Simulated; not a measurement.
Polarisability of the dubnium ion Db6+, [Rn] 5f13, at imaginary frequency. All-electron calculation, scalar-relativistic Kohn-Sham, exchange-only LDA, spin-unpolarised, spherical densities, finite nucleus; Fermi nuclear charge, rms radius 5.96 fm (estimated from 0.836 A^(1/3) + 0.57 fm). Program: a radial shooting solver on a logarithmic mesh with Libxc functionals. Response by self-consistent Sternheimer equations with the Hartree and adiabatic exchange-only LDA kernel, the relativistic mass of each level held fixed and spin-orbit coupling left out.

w (hartree),alpha1(iw) (bohr^3)
0.00266,3.116
0.0143,3.116
0.0360,3.115
0.0697,3.112
0.118,3.105
0.186,3.090
0.280,3.059
0.413,2.995
0.605,2.871
0.892,2.641
1.35,2.248
2.12,1.677
3.59,1.024
6.94,0.4539
17.5,0.1103

Static values: alpha1 = 3.116 bohr^3 (0.4617 angstrom^3; uncoupled 6.007). C6 = 17.52, triple-dipole C9 = 38.54 atomic units. One-pole (London) frequency 4 C6 / (3 alpha1^2) = 2.407 hartree, against 3.514 for minus the highest occupied eigenvalue.

The calculation behind this took 1.9 s on one thread (processor not recorded).
